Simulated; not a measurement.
The numbers below are computed, except where a source is named.
How relativity changes the ionisation of neutral mendelevium ([Rn] 5f13 7s2) to Md+ ([Rn] 5f13 7s1). Spin-unpolarised spherical Kohn-Sham, PBEsol, point nucleus unless stated (finite: rms radius 5.8921 fm), a radial shooting solver on a logarithmic mesh with Libxc functionals. A level marked "c x" has the speed of light scaled by that factor and shares open shells by 2j + 1; other Dirac levels either fill j = l - 1/2 first or share by 2j + 1.

| level | E(Md) (hartree) | E(Md+) (hartree) | IE (eV) | HOMO | <r> HOMO (bohr) |
|---|---|---|---|---|---|
| non-rel. | -32030.1341 | -32029.9282 | 5.601 | 7s | 4.577 |
| scalar-rel. | -35645.7612 | -35645.5103 | 6.828 | 7s | 3.784 |
| scalar-rel., finite nucleus | -35600.2268 | -35599.9766 | 6.809 | 7s | 3.793 |
| Dirac, 2j+1 shares | -35849.6551 | -35849.4031 | 6.857 | 7s1/2 | 3.780 |
| Dirac, low j first | -35849.6888 | -35849.4369 | 6.855 | 7s1/2 | 3.781 |
| Dirac, 2j+1 shares, finite nucleus | -35802.8236 | -35802.5723 | 6.838 | 7s1/2 | 3.789 |
| Dirac, c x 1.5 | -33416.4975 | -33416.2780 | 5.972 | 7s1/2 | 4.290 |
| Dirac, c x 5 | -32141.7211 | -32141.5143 | 5.629 | 7s1/2 | 4.554 |
| Dirac, c x 100 | -32030.4103 | -32030.2044 | 5.601 | 7s1/2 | 4.576 |

NIST Atomic Spectra Database: 6.6 eV (semi-empirical). The relativistic part of the total energy of Md is -3773 hartree (Dirac, 2j+1 shares, finite nucleus), 12 % of the non-relativistic value. Spin polarisation and multiplet splitting of open shells are left out at every level.

Beside tabulated values, note that relativity, absent from the non-relativistic runs, is large for the heavy elements, and spin-unpolarised runs miss the spin-polarisation part of the exchange energy of open shells, and scalar-relativistic runs lack spin-orbit coupling.

Time and hardware: 18 timed runs behind this took 0.16 to 0.29 s of wall time each (median 0.26 s), on one thread (processor not recorded).
